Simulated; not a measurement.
Problem. Charge is removed step by step from the 5s level of Tb, starting from [Xe] 4f9 6s2. Method: scalar-relativistic Kohn-Sham, PBE, spin-unpolarised, spherical densities, point nucleus; computed with a radial shooting solver on a logarithmic mesh with Libxc functionals. At the starting occupation the eigenvalue is -47.486 eV. Estimate the energy to remove one whole electron from this level, the eigenvalue at the end, and how far E(n) bends from a straight line.

Solution. Delta-SCF 53.228 eV; final eigenvalue -59.374 eV; the deviation from the straight line is -1.490 eV at 0.5 electron removed, the largest on the grid computed. Slater's transition state (half an electron removed) gives 53.186 eV. Integrating minus the eigenvalue over the occupation (Janak's theorem) gives 53.266 eV. In this scalar-relativistic scheme the density is built from large components alone, so the theorem holds only approximately. The mean slope of the eigenvalue, de/dn, is 11.9 eV per electron.

Time and hardware: 11 timed runs behind this took 0.12 to 0.13 s of wall time each (median 0.12 s), on one thread (processor not recorded).
